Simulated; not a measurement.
Si V, 10 electrons, occupied as [He] 2p6 3d2 (not the ground configuration). Calculated with a radial shooting solver on a logarithmic mesh with Libxc functionals: non-relativistic Kohn-Sham, r2SCAN, spin-polarised, spherical densities, point nucleus; open shells are filled with parallel spins first; meta-GGA in the generalised Kohn-Sham scheme.

X-ray form factor f0, the Fourier transform of the density (f0(0) = 10):

| sin(theta)/lambda (1/angstrom) | f0 (electrons) |
|---|---|
| 0.05 | 9.841 |
| 0.1 | 9.410 |
| 0.15 | 8.822 |
| 0.2 | 8.193 |
| 0.25 | 7.603 |
| 0.3 | 7.080 |
| 0.4 | 6.201 |
| 0.5 | 5.444 |
| 0.6 | 4.749 |
| 0.8 | 3.565 |
| 1 | 2.714 |
| 1.25 | 2.047 |
| 1.5 | 1.660 |
| 2 | 1.253 |

Timing: the run behind this took 0.07 s on one thread of Arm Neoverse V2. The host was shared with other jobs.
